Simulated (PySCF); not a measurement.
**Fine-structure interval of Bh⁸⁰⁺ by level of theory**

Bh⁸⁰⁺ [Ar] 3d9 [3d3/2^4 3d5/2^5, M_J = 5/2] → Bh⁸⁰⁺ [Ar] 3d9 [3d3/2^3 3d5/2^6, M_J = 3/2], as a difference of total energies. Computed with PySCF 2.14 in an even-tempered Gaussian basis (14 s from 33 bohr⁻², ratio 2.8; 13 p from 43 bohr⁻², ratio 2.8; 8 d from 43 bohr⁻², ratio 2.8; 3 f from 150 bohr⁻², ratio 3), with the two-component X2C-1e Hamiltonian. Correlated levels: [Ne] frozen; the 58 highest virtual spinors dropped. "Screened" scales the spin-orbit matrix elements by Boettger's factors to mimic the two-electron term; Breit and QED terms are absent.

```json
{"method": "GHF (screened spin-orbit)", "fine-structure interval (cm⁻¹)": "3170000"}
{"method": "GMP2 (screened spin-orbit)", "fine-structure interval (cm⁻¹)": "3169000"}
{"method": "GHF (bare spin-orbit)", "fine-structure interval (cm⁻¹)": "3504800"}
```
